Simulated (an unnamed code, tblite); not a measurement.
Removing and adding an electron: Zr(SMe)F3 (CH₃F₃SZr). The state is a singlet with charge 0. Geometry: PBE-D4/def2-SVP. The unnamed code, gas phase; energy differences of separate SCF runs; the oxidised species was run as a doublet alone; the reduced species was run as a doublet alone.

Cartesian coordinates in Å:
```
Zr -0.2466 -1.1444 0.9438
S -0.6567 1.2408 0.7634
C 0.1907 1.2681 -0.8817
H 1.0991 1.8944 -0.8132
H -0.5042 1.6897 -1.6311
H 0.4974 0.2625 -1.2482
F -1.0367 -2.0050 -0.5734
F -0.9867 -1.7725 2.5863
F 1.6437 -1.4334 0.8541
```

In the def2 sets Zr takes a core potential; there is no spin–orbit coupling. The xTB rows come from tblite. Correlated methods freeze 9 core orbitals; core or outer-core shells of Zr are correlated, in sets that lack core-valence functions. The rows differ in basis, and correlated rows in double-zeta sets carry the largest basis error.

```
               level  −HOMO (eV)  vertical IE (eV)  −LUMO (eV)  vertical EA (eV)  HOMO–LUMO gap (eV)  IE − EA (eV)                       remarks
            GFN1-xTB       11.55             14.97        9.40              6.14                2.15          8.83                             –
            GFN2-xTB       10.72             14.17        8.45              5.37                2.27          8.80                             –
    PBE-D4/def2-TZVP        6.45              9.62        2.67                 –                3.79             –                             –
   PBE-D4/def2-TZVPD        6.47                 –        2.69              0.07                3.78             –  HOMO above zero (-1 doublet)
r2SCANh-D4/def2-TZVP        7.18              9.71        2.20                 –                4.98             –                             –
    CCSD(T)/def2-SVP           –              9.55           –                 –                   –             –                             –
```

Problem. Estimate the rows for HF/def2-SVP, r2SCANh-D4/def2-TZVPD, PBE0-D4/def2-TZVP, PBE0-D4/def2-TZVPD, MP2/def2-SVP, CCSD/def2-SVP.

Solution. 
| level | −HOMO (eV) | vertical IE (eV) | −LUMO (eV) | vertical EA (eV) | HOMO–LUMO gap (eV) | IE − EA (eV) | remarks |
| --- | --- | --- | --- | --- | --- | --- | --- |
| HF/def2-SVP | – | 9.01 | – | – | – | – | – |
| r2SCANh-D4/def2-TZVPD | 7.16 | – | 2.19 | -0.03 | 4.98 | – | HOMO above zero (-1 doublet) |
| PBE0-D4/def2-TZVP | 7.67 | 9.75 | 1.83 | – | 5.85 | – | – |
| PBE0-D4/def2-TZVPD | 7.67 | – | 1.83 | 0.04 | 5.84 | – | HOMO above zero (-1 doublet) |
| MP2/def2-SVP | – | 9.63 | – | – | – | – | – |
| CCSD/def2-SVP | – | 9.56 | – | – | – | – | – |

   A HOMO above zero means that the electron is unbound at that level or that self-interaction error raises the level; the energy of removing that electron tells which. Raw xTB energy differences between charge states are shifted by several eV; the methods need an empirical correction for them. A negative affinity means that the extra electron isn't bound; its size then hangs on the basis.

Cost: timed runs behind this (inputs of 9 atoms), on Arm Neoverse V1: PBE-D4/def2-TZVP single point in the unnamed code (2 runs), 2.7 to 4.7 s each on 4 threads; PBE-D4/def2-TZVPD single point in the unnamed code (2 runs), 4 to 12 s each on 4 threads; r2SCANh-D4/def2-TZVP single point in the unnamed code (2 runs), 5.5 to 14 s each on 4 threads; r2SCANh-D4/def2-TZVPD single point in the unnamed code (2 runs), 9.5 to 29 s each on 4 threads; CCSD(T)/def2-SVP single point in the unnamed code (2 runs), 21 to 95 s each on 4 threads. The hosts were shared, and the unnamed code was a development build.
